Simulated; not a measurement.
All-electron atom: the aluminium ion Al2+ in [Ne] 3s1. All-electron calculation, non-relativistic Kohn-Sham, exchange-only B88, spin-polarised, spherical densities, point nucleus; open shells are filled with parallel spins first. Program: a radial shooting solver on a logarithmic mesh with Libxc functionals.

Unscreened Slater integrals over Kohn-Sham orbitals (eV). They are taken over the spin-up orbitals.

integral     value
F0(3s,3s)   11.113
F0(3s,2p)   14.681
G1(3s,2p)   1.0793
F0(3s,2s)   14.612
G0(3s,2s)  0.85094
F0(3s,1s)   15.981
G0(3s,1s)  0.39277
F0(2p,2p)   41.667
F2(2p,2p)   18.969
F0(2p,2s)   40.248
G1(2p,2s)   24.078
F0(2p,1s)   59.183
G1(2p,1s)   7.6949
F0(2s,2s)   39.372
F0(2s,1s)   55.822
G0(2s,1s)   4.3757
F0(1s,1s)   212.52

Timing: the run behind this needed 0.09 s of wall time on one thread (processor not recorded).
